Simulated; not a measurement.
Basis sets compared for cis-MnF2(acac)2 (C10H14F2MnO4). The state is a quartet with charge 0. Geometry PBE-D4/def2-SVP. The program on 2 threads of AMD EPYC 7R13 on a shared host and a share (18 GiB) of an NVIDIA H100 80GB HBM3; times are rough, and most runs start from earlier orbitals.

```csv
atom,x (Å),y (Å),z (Å)
Mn1,0.077,0.934,0.061
F2,-1.131,2.207,0.185
F3,1.477,1.998,0.090
O4,-1.374,-0.363,0.084
C5,-2.312,-0.411,-0.787
C6,-3.517,-1.220,-0.382
C7,-2.255,0.207,-2.055
C8,-1.094,0.840,-2.542
C9,-1.022,1.324,-3.968
O10,-0.025,1.036,-1.859
H11,-4.234,-1.362,-1.210
H12,-3.189,-2.205,0.006
H13,-4.027,-0.701,0.457
H14,-3.110,0.091,-2.733
H15,-1.916,1.047,-4.555
H16,-0.113,0.913,-4.451
H17,-0.910,2.428,-3.965
O18,0.173,0.769,1.977
C19,1.189,0.315,2.617
C20,1.179,0.613,4.095
C21,2.236,-0.431,2.041
C22,2.206,-0.880,0.703
C23,3.271,-1.812,0.183
O24,1.298,-0.568,-0.145
H25,2.010,0.122,4.632
H26,1.245,1.711,4.238
H27,0.211,0.293,4.529
H28,3.053,-0.772,2.690
H29,3.936,-2.188,0.981
H30,3.878,-1.269,-0.571
H31,2.794,-2.662,-0.345
```

The 6-31G sets use Cartesian d functions. Single mean-field runs in def2-TZVP are fitted with def2-universal-jkfit. At HF/6-31G, HF/def2-TZVP the charge 0 quartet is spin-contaminated (final ⟨S²⟩ up to 3.98, 3.75 for a pure state).

Binding counts from free atoms (Mn sextet, F doublet, O triplet, C triplet, H doublet) in the same basis, without a counterpoise term.

| level | functions | energy (Eh) | HOMO (eV) | LUMO (eV) | binding per atom (eV) | wall time |
| --- | --- | --- | --- | --- | --- | --- |
| HF/6-31G | 201 | -2034.5795 | -9.59 | -0.42 | 2.86 | 2.8 s |
| PBE-D4/def2-SVP | 325 | -2039.2566 | -5.60 | -3.72 | 4.80 | 9 s |
| PBE0-D4/def2-SVP | 325 | -2039.2527 | -7.00 | -3.24 | 4.60 | 13 s |

(1) Estimate the rows for HF/def2-TZVP, PBE-D4/def2-TZVP, PBE0-D4/def2-TZVP (with forces).

## Answers

(1) 
| level | functions | energy (Eh) | HOMO (eV) | LUMO (eV) | binding per atom (eV) | wall time |
| --- | --- | --- | --- | --- | --- | --- |
| HF/def2-TZVP | 625 | -2035.3525 | -9.58 | 0.17 | 3.07 | 8.5 s |
| PBE-D4/def2-TZVP | 625 | -2040.4343 | -5.74 | -3.80 | 4.72 | 12 s |
| PBE0-D4/def2-TZVP (with forces) | 625 | -2040.4234 | -7.07 | -3.15 | 4.54 | 12 s |
